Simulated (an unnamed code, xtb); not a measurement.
One start relaxed at several levels (xtb for GFN2-xTB, else the unnamed code in def2-TZVP; the unnamed code runs restricted): TiH(OH)3, start shape: tetrahedral.

```xyz
8

Ti     0.1547     0.1893     0.4363
H      0.7797     1.5141     1.8308
O     -0.2109     1.3265    -1.6374
H     -0.0329     2.2799    -1.6190
O     -1.8878    -0.8266     1.1598
H     -2.4863    -1.0974     0.4461
O      1.8232    -1.4999     0.1362
H      1.8604    -1.8860    -0.7528
```
Charge 0, spin multiplicity 1.

The start has about Cs symmetry, which a relaxation tends to keep; saddle points are then followed down their imaginary modes, and whether a run stops on one can hang on numerical noise. Bonds are judged by distance (1.2 times the sum of covalent radii, 1.32 for bridging hydrogen, 1.5 where pieces are held stiffly; atoms across a flat four-ring of two O, N, S or halogen bridges, and doubly bridged s-block atoms, are not joined).

```csv
level,first stationary point,lowering from it (kcal/mol),final structure,point group,O–Ti bonds (Å),O–H bonds (Å),Ti–H bonds (Å),lowest mode (cm⁻¹),"rough cost (core-s, shared machine)"
GFN2-xTB,minimum,0.0,"same bonds, tetrahedral",C3,1.719 to 1.720,0.960,1.598,107,-
PBE,"first-order saddle, 126i cm⁻¹",0.1,"same bonds, four-coordinate with largest angles of 118° and 115°",C1,1.789 to 1.812,0.966 to 0.971,1.712,147,600
PBE0,"first-order saddle, 90i cm⁻¹",0.0,"same bonds, four-coordinate with largest angles of 117° and 115°",C1,1.768 to 1.792,0.954 to 0.958,1.691,124,700
```

PBE: Another start of this set ends 1.27 kcal/mol lower at this level (four-coordinate with largest angles of 114° and 114°; that end against this one: sorted bond angles differing by up to 18°; H–O–Ti–O torsions 9/144° against 17/23/32/154/158/168°; C3).
PBE0: Another start of this set ends 1.11 kcal/mol lower at this level (four-coordinate with largest angles of 114° and 114°; that end against this one: sorted bond angles differing by up to 22°; H–O–Ti–O torsions 10/145° against 17/24/28/154/159/164°; C3).
